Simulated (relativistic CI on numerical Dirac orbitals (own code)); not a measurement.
# Ts LIV: computed level list

Computed by Dirac-Coulomb-Breit CI, orbitals from a KLI potential per configuration, QED by a radiative potential, unscaled Slater integrals (own radial code, finite nucleus).

CI space (outside the closed core [Kr] 4d10): 4f¹⁴5s²5p², 4f¹⁴5s²5p5d, 4f¹⁴5s5p³, 4f¹⁴5s²5d², 4f¹⁴5p⁴, 4f¹⁴5s²5p5f, 4f¹⁴5s5p²5d, 4f¹⁴5s²5p5g, 4f¹⁴5s²5f², 4f¹⁴5s5p²5f, 4f¹⁴5p²5d², 4f¹²5s²5p⁴, 4f¹⁴5s²5d5f, 4f¹⁴5s5p²5g, 4f¹⁴5s²5p6s, 4f¹⁴5s²5g², 4f¹³5s²5p³, 4f¹⁴5s5p5d², 4f¹⁴5p³5d, 4f¹⁴5s²5d6s, 4f¹³5s5p⁴, 4f¹⁴5p²5f², 4f¹⁴5s²5d5g, 4f¹⁴5s²5p6p, 4f¹⁴5s5p5d5f, 4f¹⁴5p³5f, 4f¹⁴5s²5f6s, 4f¹⁴5s²5f5g, 4f¹⁴5p²5g², 4f¹⁴5s5p5d6s, 4f¹³5s²5p5d², 4f¹⁴5s²5p6d, 4f¹⁴5p³6s, 4f¹⁴5s5p²6s, 4f¹³5s5p³5d, 4f¹⁴5s²6s². Levels of other configurations are missing.

The lowest level is 4f¹⁴5s²5p² ³P0, with 67 % of that term; Hund's rules for 4f¹⁴5s²5p² give ³P with J = 0, in agreement.

| No. | Configuration | Term | J | E (eV) | % | Next component (%) | Landé g | jj configuration (%) |
| --- | --- | --- | --- | --- | --- | --- | --- | --- |
| 1 | 4f¹⁴5s²5p² | ³P | 0 | 0.000 | 67 | 32 ¹S |  | 5p1/2^2 (100) |
| 2 | 4f¹⁴5s²5p² | ³P | 1 | 363.684 | 100 |  | 1.495 | 5p1/2 5p3/2 (100) |
| 3 | 4f¹⁴5s²5p² | ¹D | 2 | 367.315 | 66 | 34 ³P | 1.163 | 5p1/2 5p3/2 (100) |
| 4 | 4f¹⁴5s5p³ | ³P° | 2 | 487.559 | 49 | 24 ⁵S° | 1.508 | 5s 5p3/2 (99) |
| 5 | 4f¹⁴5s5p³ | ¹P° | 1 | 501.065 | 31 | 29 ³D° | 1.133 | 5s 5p3/2 (97) |
| 6 | 4f¹⁴5s²5p5d | ³F° | 2 | 550.551 | 75 | 20 ¹D° | 0.758 | 5p1/2 5d3/2 (100) |
| 7 | 4f¹⁴5s²5p5d | ³D° | 1 | 566.529 | 50 | 31 ¹P° | 0.837 | 5p1/2 5d3/2 (97) |
| 8 | 4f¹⁴5s²5p5d | ³P° | 2 | 618.708 | 47 | 35 ³D° | 1.287 | 5p1/2 5d5/2 (99) |
| 9 | 4f¹⁴5s²5p5d | ³F° | 3 | 619.432 | 48 | 30 ¹F° | 1.107 | 5p1/2 5d5/2 (100) |
| 10 | 4f¹⁴5s5p²5d | ³D | 1 | 675.358 | 48 | 34 ⁵F | 0.475 | 5s 5p1/2^2 5d3/2 (100) |
| 11 | 4f¹⁴5s5p²5d | ³D | 2 | 679.035 | 30 | 16 ³F | 1.113 | 5s 5p1/2^2 5d3/2 (99) |
| 12 | 4f¹⁴5s²5p² | ³P | 2 | 734.130 | 65 | 34 ¹D | 1.324 | 5p3/2^2 (99) |
| 13 | 4f¹⁴5s5p²5d | ³D | 3 | 741.264 | 38 | 17 ⁵D | 1.336 | 5s 5p1/2^2 5d5/2 (99) |
| 14 | 4f¹⁴5s²5p² | ¹S | 0 | 742.988 | 67 | 32 ³P |  | 5p3/2^2 (99) |
| 15 | 4f¹⁴5s5p²5d | ³D | 2 | 747.979 | 26 | 25 ³F | 1.044 | 5s 5p1/2^2 5d5/2 (99) |
| 16 | 4f¹⁴5s²5p5f | ³G | 3 | 843.624 | 73 | 19 ¹F | 0.819 | 5p1/2 5f5/2 (99) |
| 17 | 4f¹⁴5s5p³ | ³D° | 2 | 845.062 | 50 | 47 ⁵S° | 1.555 | 5s 5p1/2 5p3/2^2 (99) |
| 18 | 4f¹⁴5s²5p5f | ³F | 2 | 850.014 | 45 | 32 ¹D | 0.882 | 5p1/2 5f5/2 (99) |
| 19 | 4f¹⁴5s5p³ | ³D° | 3 | 854.558 | 98 | 1 4f¹⁴5s²5p5d ³D° | 1.325 | 5s 5p1/2 5p3/2^2 (98) |
| 20 | 4f¹⁴5s5p³ | ³P° | 0 | 859.204 | 97 | 2 4f¹⁴5s²5p5d ³P° |  | 5s 5p1/2 5p3/2^2 (97) |
| 21 | 4f¹⁴5s²5p5f | ³D | 3 | 864.748 | 53 | 30 ³F | 1.199 | 5p1/2 5f7/2 (99) |
| 22 | 4f¹⁴5s²5p5f | ³G | 4 | 864.949 | 42 | 32 ¹G | 1.079 | 5p1/2 5f7/2 (99) |
| 23 | 4f¹⁴5s5p³ | ³S° | 1 | 867.796 | 33 | 29 ³D° | 1.314 | 5s 5p1/2 5p3/2^2 (98) |
| 24 | 4f¹⁴5s5p³ | ¹D° | 2 | 868.053 | 74 | 15 ³D° | 1.093 | 5s 5p1/2 5p3/2^2 (96) |
| 25 | 4f¹⁴5s5p³ | ³P° | 1 | 869.164 | 40 | 22 ¹P° | 1.336 | 5s 5p1/2 5p3/2^2 (99) |
| 26 | 4f¹³5s²5p³ | ³G | 5 | 887.304 | 53 | 23 ⁵F | 1.193 | 4f7/2^7 5p3/2 (100) |
| 27 | 4f¹³5s²5p³ | ³D | 2 | 888.230 | 30 | 29 ¹D | 1.042 | 4f7/2^7 5p3/2 (100) |
| 28 | 4f¹³5s²5p³ | ³F | 3 | 889.945 | 34 | 30 ³D | 1.132 | 4f7/2^7 5p3/2 (100) |
| 29 | 4f¹³5s²5p³ | ³F | 4 | 892.036 | 50 | 19 ¹G | 1.173 | 4f7/2^7 5p3/2 (100) |
| 30 | 4f¹⁴5s²5p5d | ³D° | 2 | 927.596 | 50 | 22 ¹D° | 1.051 | 5p3/2 5d3/2 (96) |
| 31 | 4f¹⁴5s²5p5d | ³P° | 0 | 929.629 | 97 | 2 4f¹⁴5s5p³ ³P° |  | 5p3/2 5d3/2 (97) |
| 32 | 4f¹⁴5s²5p5d | ³F° | 3 | 929.985 | 51 | 36 ¹F° | 1.078 | 5p3/2 5d3/2 (98) |
| 33 | 4f¹⁴5s²5p5d | ³P° | 1 | 930.187 | 55 | 37 ³D° | 1.092 | 5p3/2 5d3/2 (98) |
| 34 | 4f¹³5s²5p³ | ³D | 1 | 933.790 | 61 | 23 ⁵F | 0.478 | 4f5/2^5 4f7/2^8 5p3/2 (100) |
| 35 | 4f¹³5s²5p³ | ³G | 4 | 936.625 | 27 | 25 ¹G | 1.029 | 4f5/2^5 4f7/2^8 5p3/2 (100) |
| 36 | 4f¹³5s²5p³ | ³F | 2 | 938.199 | 46 | 19 ³D | 0.873 | 4f5/2^5 4f7/2^8 5p3/2 (100) |
| 37 | 4f¹³5s²5p³ | ³F | 3 | 939.926 | 33 | 30 ³G | 0.987 | 4f5/2^5 4f7/2^8 5p3/2 (100) |
| 38 | 4f¹⁴5s5p²5f | ³F° | 2 | 969.843 | 46 | 31 ⁵G° | 0.651 | 5s 5p1/2^2 5f5/2 (100) |
| 39 | 4f¹⁴5s5p²5f | ³F° | 3 | 970.910 | 30 | 15 ³G° | 1.058 | 5s 5p1/2^2 5f5/2 (98) |
| 40 | 4f¹⁴5s²5p5d | ³F° | 4 | 977.586 | 99 |  | 1.245 | 5p3/2 5d5/2 (99) |
| 41 | 4f¹⁴5s²5p5d | ³P° | 2 | 983.818 | 44 | 43 ¹D° | 1.225 | 5p3/2 5d5/2 (98) |
| 42 | 4f¹⁴5s5p²5f | ³F° | 4 | 987.989 | 39 | 17 ⁵D° | 1.251 | 5s 5p1/2^2 5f7/2 (99) |
| 43 | 4f¹⁴5p⁴ | ³P | 2 | 991.901 | 62 | 31 ¹D | 1.317 | 5p3/2^2 (93) |
| 44 | 4f¹⁴5s5p²5f | ³F° | 3 | 992.445 | 25 | 24 ³G° | 1.020 | 5s 5p1/2^2 5f7/2 (96) |
| 45 | 4f¹⁴5s²5p6s | ³P° | 0 | 994.707 | 100 |  |  | 5p1/2 6s (100) |

Energies count from the lowest computed level; ° marks odd parity. Filled j subshells are mostly left out of the jj labels.

The mean weight of the leading LS term, summed over parents, in these 45 levels is 54 %, and that of the leading jj configuration (from the same eigenvectors) 99 %, so jj coupling describes them better and the LS labels are nominal.

At this charge energies of transitions that change n are usually good to better than 1 %, and those within a shell (Δn = 0) to a few per cent.

LS names give the leading component of a level, which can be under half, so a name can repeat, a term be missing and a line seem to break the LS rules.

The run behind this took 5.7 s of wall time on one thread (processor not recorded).
